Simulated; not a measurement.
Basis-set extrapolation for CH₅NO₂Si, SMILES `N[Si]1(O)CO1` (PBE0-D4/def2-TZVP geometry, frozen core). Multiplicity 1, RHF reference.

```tsv
	def2-TZVPP	def2-QZVPP
HF	-534.086264	-534.107974
MP2 correlation	-0.968597	-1.043057
CCSD(T) correlation	-1.029305	not run
```

Energies in hartree. Use E(X) = E(∞) + A·exp(−7.88·√X) for Hartree–Fock and E(X) = E(∞) + B·X^(−2.97) for correlation, with X = 3 and 4, and add CCSD(T) minus MP2 of the smaller set to the MP2 limit.

Q: What is the CCSD(T) energy at the basis-set limit?

A: HF limit: -534.107974 + (-0.021710) × 0.13774 = -534.11096. MP2 limit: -1.043057 + (-0.074460) × 0.74074 = -1.09821. Higher-order term: -1.029305 − (-0.968597) = -0.06071. Total: -535.26988 hartree, 4.20 eV below CCSD(T)/def2-TZVPP.

Wall-clock time of a run on this molecule: PBE0-D4/def2-TZVP vibrational analysis, 1.9 min. It ran on 4 threads of Intel Xeon Platinum 8375C. Shared host; development build.
